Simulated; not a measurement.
Program: an electronic-structure code.

The input (input.yaml):

```yaml
crystal:
  lattice:
    - [5.727565, 0.0, 0.0]
    - [4.295674, 7.440325, 0.0]
    - [0.0, 0.0, 18.014806]
  atoms:
    - { symbol: Al, position: [0.0, 0.0, 0.0555099] }
    - { symbol: Al, position: [0.5, 0.0, 0.0555099] }
    - { symbol: Al, position: [0.0, 0.3333333, 0.0555099] }
    - { symbol: Al, position: [0.5, 0.3333333, 0.0555099] }
    - { symbol: Al, position: [0.0, 0.6666667, 0.0555099] }
    - { symbol: Al, position: [0.5, 0.6666667, 0.0555099] }
    - { symbol: Al, position: [0.16676644, 0.11127815, 0.18477594] }
    - { symbol: Al, position: [0.6660068, 0.11088564, 0.18502193] }
    - { symbol: Al, position: [0.16324311, 0.44679125, 0.18574793] }
    - { symbol: Al, position: [0.66767911, 0.44578999, 0.18585836] }
    - { symbol: Al, position: [0.16527876, 0.77867081, 0.18411667] }
    - { symbol: Al, position: [0.66754636, 0.77586448, 0.18567035] }
    - { symbol: Al, position: [-0.16878356, 0.22195733, 0.31105401] }
    - { symbol: Al, position: [0.33046978, 0.22372645, 0.30965127] }
    - { symbol: Al, position: [-0.17093164, 0.56107961, 0.3184923] }
    - { symbol: Al, position: [0.33199732, 0.5567052, 0.3122722] }
    - { symbol: Al, position: [-0.16376261, 0.88537426, 0.31171122] }
    - { symbol: Al, position: [0.33344763, 0.88506553, 0.31174955] }
    - { symbol: Al, position: [0.00299309, -0.00619825, 0.44097661] }
    - { symbol: Al, position: [0.49804683, 0.00409959, 0.43489474] }
    - { symbol: Al, position: [0.0036986, 0.32378757, 0.43726954] }
    - { symbol: Al, position: [0.50309343, 0.33209643, 0.44041916] }
    - { symbol: Al, position: [0.00851461, 0.66100694, 0.45242469] }
    - { symbol: Al, position: [0.50173928, 0.66345, 0.4535661] }
    - { symbol: S, position: [0.76994668, 0.64718258, 0.56572826] }
    - { symbol: H, position: [0.64155902, 0.82390934, 0.58555087] }
basis:
  ecutwfc: 420.0
kpoints:
  mp_grid: { grid: [4, 3, 1] }
hamiltonian:
  xc: pbe
scf:
  occupations: { method: gaussian, width: 0.15 }
  lower_state_search: "off"
  max_iter: 68
neb:
  images: 2
  f_tol: 0.05
  max_iterations: 8
  order_check: false
  constraints: [{ sites: [0, 1, 2, 3, 4, 5] }]
  final_atoms:
    - { symbol: Al, position: [0.0, 0.0, 0.0555099] }
    - { symbol: Al, position: [0.49999999, 0.0, 0.0555099] }
    - { symbol: Al, position: [-2.0e-08, 0.33333334, 0.0555099] }
    - { symbol: Al, position: [0.49999997, 0.33333334, 0.0555099] }
    - { symbol: Al, position: [-4.0e-08, 0.66666668, 0.0555099] }
    - { symbol: Al, position: [0.49999995, 0.66666668, 0.0555099] }
    - { symbol: Al, position: [0.17045065, 0.10844755, 0.18504387] }
    - { symbol: Al, position: [0.66638121, 0.11057609, 0.18500104] }
    - { symbol: Al, position: [0.16464469, 0.44709215, 0.1872467] }
    - { symbol: Al, position: [0.66800219, 0.44478946, 0.18672595] }
    - { symbol: Al, position: [0.16575743, 0.775728, 0.18517285] }
    - { symbol: Al, position: [0.66661112, 0.7747953, 0.18635753] }
    - { symbol: Al, position: [-0.16677872, 0.22383221, 0.31148771] }
    - { symbol: Al, position: [0.32992077, 0.22251691, 0.31165229] }
    - { symbol: Al, position: [-0.17684309, 0.55808341, 0.31939089] }
    - { symbol: Al, position: [0.32694032, 0.5558599, 0.31834647] }
    - { symbol: Al, position: [-0.17277575, 0.89293666, 0.31132817] }
    - { symbol: Al, position: [0.32690762, 0.88852391, 0.31192197] }
    - { symbol: Al, position: [0.02194968, -0.01710855, 0.44262236] }
    - { symbol: Al, position: [0.51068244, -0.01471939, 0.43856735] }
    - { symbol: Al, position: [0.0303819, 0.30685431, 0.44358621] }
    - { symbol: Al, position: [0.53320803, 0.30134258, 0.43856022] }
    - { symbol: Al, position: [-0.00131611, 0.66937658, 0.44673312] }
    - { symbol: Al, position: [0.50328809, 0.64837301, 0.45638888] }
    - { symbol: S, position: [0.88593548, 0.52368069, 0.53876187] }
    - { symbol: H, position: [1.44934661, 0.46743482, 0.50427959] }
  n_images: 5
```

Command:

```bash
$ dft run input.yaml --threads 2 --pin off --max-ram 5120MiB --backend cpu --events-out ev --progress --plain --runs-dir out
```

**Question.** Does this input run?

**Answer.** The input was rejected before any iteration.

```
Error: YAML parse error: error: line 76 column 3: unknown field `n_images`, expected one of images, spring, climbing, order_check, relax_end_points, f_tol, exx_force_gate, max_iterations, max_displacement, density_extrapolation, optimiser, initial_path, freeze_fraction, magnetization_jump, magnetization_bend, levels_near_fermi, parallel_images, constraints, final_atoms
  --> <input>:76:3
   |
74 |     - { symbol: S, position: [0.88593548, 0.52368069, 0.53876187] }
75 |     - { symbol: H, position: [1.44934661, 0.46743482, 0.50427959] }
76 |   n_images: 5
   |   ^ unknown field `n_images`, expected one of images, spring, climbing, order_check, relax_end_points, f_tol, exx_force_gate, max_iterations, max_displacement, density_extrapolation, optimiser, initial_path, freeze_fraction, magnetization_jump, magnetization_bend, levels_near_fermi, parallel_images, constraints, final_atoms
77 | checkpoint: { write: ck, compress: false, write_wavefunctions: fals…
```

The PBE path search behind this (26 atoms in its input) lasted 0.02 s of wall time on 2 threads of Intel Xeon Platinum 8488C (Sapphire Rapids). The host was shared with other jobs. The program was a development build.
